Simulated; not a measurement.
An input meant for C₇H₇Cl₃HfO₂ (charge 0, triplet).

```yaml
crystal:
  periodic: [true, true, true]
  atoms:
    - {symbol: Hf, position_ang: [-0.940892, 1.139770, -1.433000]}
    - {symbol: C, position_ang: [0.305727, 0.283368, 0.571810]}
    - {symbol: C, position_ang: [1.152433, -0.927240, 0.413364]}
    - {symbol: O, position_ang: [2.360281, -0.911146, 0.275755]}
    - {symbol: O, position_ang: [0.395807, -2.052479, 0.432314]}
    - {symbol: C, position_ang: [1.120623, -3.276721, 0.254784]}
    - {symbol: C, position_ang: [0.776798, 1.620364, 0.364613]}
    - {symbol: C, position_ang: [-0.307418, 2.505230, 0.601974]}
    - {symbol: C, position_ang: [-1.451772, 1.722234, 0.961732]}
    - {symbol: C, position_ang: [-1.074476, 0.350502, 0.947902]}
    - {symbol: H, position_ang: [1.838467, -3.432329, 1.085763]}
    - {symbol: H, position_ang: [1.686461, -3.259760, -0.698546]}
    - {symbol: H, position_ang: [0.363433, -4.080709, 0.243002]}
    - {symbol: H, position_ang: [1.797988, 1.879410, 0.058512]}
    - {symbol: H, position_ang: [-0.280779, 3.597809, 0.510846]}
    - {symbol: H, position_ang: [-2.451300, 2.113288, 1.193871]}
    - {symbol: H, position_ang: [-1.713693, -0.511036, 1.169858]}
    - {symbol: Cl, position_ang: [0.771402, 0.252565, -2.796044]}
    - {symbol: Cl, position_ang: [-1.519566, 3.228151, -2.380396]}
    - {symbol: Cl, position_ang: [-2.829513, -0.241244, -1.778104]}
basis:
  gaussian: {orbitals: def2-TZVP, fitting: {mean_field: def2-universal-jkfit}}
magnetization: {spin_polarized: true, initial_magnetization: 2}
hamiltonian: {xc: {name: revPBE0}}
scf: {omitted_lower_state_checks: [starts]}
```

```sh
$ dft run in.yaml --threads 2 --pin off --events-out ev --progress --plain --max-ram 32768MiB --backend cuda --devices 0, --max-vram 18GiB
```

Question: Predict how the program answers.

Answer: The input was rejected before any iteration. The species is marked periodic without a cell.
```
Error: YAML parse error: error: line 2 column 3: crystal: missing field `lattice` (a structure is typed as `lattice` and `atoms`, a molecule's as `atoms` in Å alone, or read from a run's directory, `checkpoint`)
 --> <input>:2:3
  |
1 | crystal:
2 |   periodic: [true, true, true]
  |   ^ crystal: missing field `lattice` (a structure is typed as `lattice` and `atoms`, a molecule's as `atoms` in Å alone, or read from a run's directory, `checkpoint`)
3 |   atoms:
4 |     - {symbol: Hf, position_ang: [-0.940892, 1.139770, -1.433000]}
  |
```

Timing: the run behind this (20 atoms in its input) lasted 0.05 s of wall time on one NVIDIA H100 GPU, with 2 threads of AMD EPYC 7R13. The host and GPU were shared with other jobs. The program was a development build.
